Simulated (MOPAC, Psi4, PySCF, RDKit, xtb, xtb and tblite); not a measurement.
Two geometries of C₁₀H₁₆S, SMILES c1csc(CCC(C)(C)C)c1, relaxed at GFN2-xTB with one dihedral held; other torsions can differ between them too.

Structure A

```
27

C      2.1428     1.0110     1.4238
C      1.7879     0.1550     0.2061
C      2.5856     0.6638    -0.9997
C      2.1660    -1.3034     0.4733
C      0.2929     0.2783    -0.1363
C     -0.6731    -0.2950     0.9107
C     -2.0623     0.1851     0.6699
C     -3.1235    -0.4970     0.1646
C     -4.2924     0.2913     0.0460
C     -4.1029     1.5669     0.4603
S     -2.4929     1.8333     1.0063
H      3.2177     0.9958     1.5902
H      1.8347     2.0427     1.2694
H      1.6619     0.6399     2.3251
H      3.6536     0.6127    -0.7996
H      2.3284     1.6974    -1.2203
H      2.3750     0.0629    -1.8818
H      1.6817    -1.6745     1.3729
H      1.8730    -1.9340    -0.3634
H      3.2418    -1.3937     0.6078
H      0.0625     1.3388    -0.2681
H      0.1028    -0.2188    -1.0903
H     -0.3591     0.0214     1.9071
H     -0.6659    -1.3854     0.8748
H     -3.0783    -1.5355    -0.1128
H     -5.2281    -0.0812    -0.3315
H     -4.8042     2.3771     0.4830
```

Structure B

```
27

C     -2.2286     1.0089     1.4039
C     -1.8077     0.1881     0.1830
C     -2.5200     0.7488    -1.0528
C     -2.2214    -1.2723     0.3735
C     -0.2919     0.2985    -0.0598
C      0.6047    -0.3259     1.0198
C      0.9346    -1.7587     0.7719
C      0.8885    -2.7981     1.6472
C      1.3023    -4.0280     1.0840
C      1.6617    -3.9076    -0.2161
S      1.5040    -2.2897    -0.7800
H     -3.3101     0.9822     1.5167
H     -1.9222     2.0469     1.2921
H     -1.7894     0.6180     2.3183
H     -3.5991     0.7088    -0.9220
H     -2.2349     1.7847    -1.2239
H     -2.2621     0.1721    -1.9383
H     -1.7839    -1.6894     1.2763
H     -1.8964    -1.8739    -0.4723
H     -3.3038    -1.3498     0.4527
H     -0.0471     1.3604    -0.1412
H     -0.0518    -0.1633    -1.0194
H      1.5454     0.2356     1.0428
H      0.1513    -0.2352     2.0068
H      0.5675    -2.6951     2.6692
H      1.3259    -4.9558     1.6275
H      2.0090    -4.6644    -0.8908
```

Task: Which is lower in energy at the level PBE0-D3(BJ)/def2-SVP // GFN2-xTB (Psi4), and by how much?

Result: A is lower, by 1.91 kJ/mol (dihedral C2–C5–C6–C7: 165° in A, 90° in B).

E(B) − E(A) in kJ/mol at the other levels, on the same two geometries: GFN2-xTB (xtb and tblite) 1.79; MMFF94 // GFN2-xTB (RDKit) 14.10; PBE0/def2-SVP // GFN2-xTB (Psi4) 5.63; PBE/def2-SVP // GFN2-xTB (Psi4) 5.59; PBE-D3(BJ)/def2-SVP // GFN2-xTB (Psi4) 1.81; UFF // GFN2-xTB (RDKit) 10.78; PM7, restricted, heats of formation // GFN2-xTB (MOPAC) 4.01; PM6, restricted, heats of formation // GFN2-xTB (MOPAC) 4.58; GFN1-xTB // GFN2-xTB (xtb) 0.39; restricted B3LYP/6-31G*, spherical d, density fitting // GFN2-xTB (PySCF) 8.56; restricted MP2 (frozen core)/3-21G // GFN2-xTB (PySCF) 5.10; restricted B3LYP/3-21G, density fitting // GFN2-xTB (PySCF) 7.67.
